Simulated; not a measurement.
Values are calculated unless marked as measured or tabulated.
All-electron atom: the promethium ion Pm4+ in [Kr] 4d10 4f3 5s1 5p6 6s1 (not the ground configuration).

Level of theory: scalar-relativistic Kohn-Sham, r2SCAN, spin-polarised, spherical densities, finite nucleus; open shells are filled with parallel spins first (spin-orbit coupling, left out, can overturn this in heavy ions); meta-GGA in the generalised Kohn-Sham scheme; Fermi nuclear charge, rms radius 4.962 fm (a radial shooting solver on a logarithmic mesh with Libxc functionals).

Energy parts (eV):
| part | energy |
|---|---|
| total | -272553.77 |
| kinetic | 290705.16 |
| electron-nucleus | -659395.23 |
| Hartree | 102314.48 |
| exchange-correlation | -6178.17 |

Orbitals (lengths in bohr, moments of r in powers of bohr):
orbital  occ.  eigenvalue (eV)   <1/r>
1s up       1        -45148.15   67.41
1s down     1        -45148.01   67.41
2s up       1        -7411.495   15.61
2s down     1        -7411.441   15.61
2p up       3        -6621.670   14.67
2p down     3        -6621.590   14.67
3s up       1        -1673.123   5.709
3s down     1        -1671.632   5.713
3p up       3        -1423.784   5.381
3p down     3        -1422.276   5.385
3d up       5        -1081.954   5.097
3d down     5        -1080.738   5.101
4s up       1        -385.6411   2.392
4s down     1        -381.7594   2.391
4p up       3        -302.9556   2.208
4p down     3        -299.0373   2.208
4d up       5        -185.6168   1.945
4d down     5        -181.5555   1.947
4f up       3         -59.1611   1.477
4f down     0         -55.0004   1.472
5s up       1         -93.3267  0.9863
5s down     0         -89.8127  0.9647
5p up       3         -70.6405  0.8697
5p down     3         -67.8798  0.8489
5d up       0         -40.8321  0.6671
5d down     0         -38.5672  0.6650
6s up       1         -33.7212  0.4449
6s down     0         -29.9463  0.4444
6p up       0         -27.1580  0.3992

The highest occupied level is 6s up at -33.721 eV. The configuration is held as typed, so some empty levels lie below it. Spin moment in Bohr magnetons: 5. Summed over all electrons, <r^2> = 39.78 bohr^2, which gives a Langevin (diamagnetic) susceptibility term of -31.5 x 10^-6 cm^3/mol. The electron density at the nucleus is 5.135e+05 e/bohr^3 (large components only). The spin density at the nucleus is 318.1 e/bohr^3 (1s 1.8, 2s 0.7, 3s -6.8, 4s 1.8, 5s 262.3, 6s 58.4). The density falls to 0.001 e/bohr^3 at r = 3.97 bohr.

Timing: the run behind this took 0.3 s of wall time on one thread (processor not recorded).
